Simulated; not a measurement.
Reactions of diethylzinc (DEZ), C4H10Zn.

Gas-phase electronic energies from the program, PBE0-D4/def2-TZVP geometries. CCSD(T)/CBS is the MP2 limit (def2-TZVPP, def2-QZVPP) plus CCSD(T) − MP2 in def2-TZVPP, frozen cores. This one scheme is used for every species. DFT in def2-TZVPP. Elements past krypton have def2 core potentials. For Ge, Hf, Se outer-core shells are correlated without core-valence functions, which leaves a few kJ/mol of doubt a bond. Scalar relativity is left out up to krypton. One conformer a species, not always the lowest.

```tsv
reaction	CCSD(T)/CBS(def2) (eV)
diethylzinc + `[NH2][Al]([OH])[SH]` → `C[CH2][Zn][NH2]` + `C[CH2][Al]([OH])[SH]`	0.45
diethylzinc + `[F][ZnH]` → `C[CH2][Zn][F]` + `C[CH2][ZnH]`	?
diethylzinc + `[NH2][GeH2][OH]` → `C[NH][GeH2][OH]` + `C[CH2][Zn][CH3]`	?
diethylzinc + `NB(O)O[SiH3]` → `COB(N)O[SiH3]` + `C[CH2][Zn][CH3]`	0.35
diethylzinc + `B[SeH]` → `B[Se]CC` + `C[CH2][ZnH]`	0.06
diethylzinc + `C[SiH](O)F` → `CCO[SiH](C)F` + `C[CH2][ZnH]`	0.56
diethylzinc + `O[SiH2][SeH]` → `CO[SiH2][SeH]` + `C[CH2][Zn][CH3]`	0.41
diethylzinc + `C[BH][AlH2]` → `CCC[BH][AlH2]` + `C[CH2][ZnH]`	0.15
diethylzinc + `C[O][Hf]([Cl])([N](C)C)[N](C)C` → `C[CH2][Zn][CH3]` + `CC[O][Hf]([Cl])([N](C)C)[N](C)C`	?
diethylzinc + `C=CS` → `C=CSCC` + `C[CH2][ZnH]`	0.05
```

Problem. Fill in the missing values. (An estimate is asked.)

Solution. Computed: diethylzinc + `[F][ZnH]` → `C[CH2][Zn][F]` + `C[CH2][ZnH]`: -0.03 eV; diethylzinc + `[NH2][GeH2][OH]` → `C[NH][GeH2][OH]` + `C[CH2][Zn][CH3]`: +0.14 eV; diethylzinc + `C[O][Hf]([Cl])([N](C)C)[N](C)C` → `C[CH2][Zn][CH3]` + `CC[O][Hf]([Cl])([N](C)C)[N](C)C`: -0.39 eV.

Largest T1 diagnostic: 0.018, for `[F][ZnH]`.

Wall-clock times of runs on species here (3 to 28 atoms): PBE0-D4/def2-TZVPP single point (24 runs), 0.75 to 16 s each on 2 to 11 threads, plus one NVIDIA H100 GPU for 7 of the runs; CCSD(T)/def2-QZVPP single point (2 runs), 3.2 to 5.6 min each on 2 to 4 threads. They ran on various AMD EPYC, Arm Neoverse and Intel Xeon processors (where recorded). Some hosts and some GPUs were shared, so the times are rough. The program was a development build.
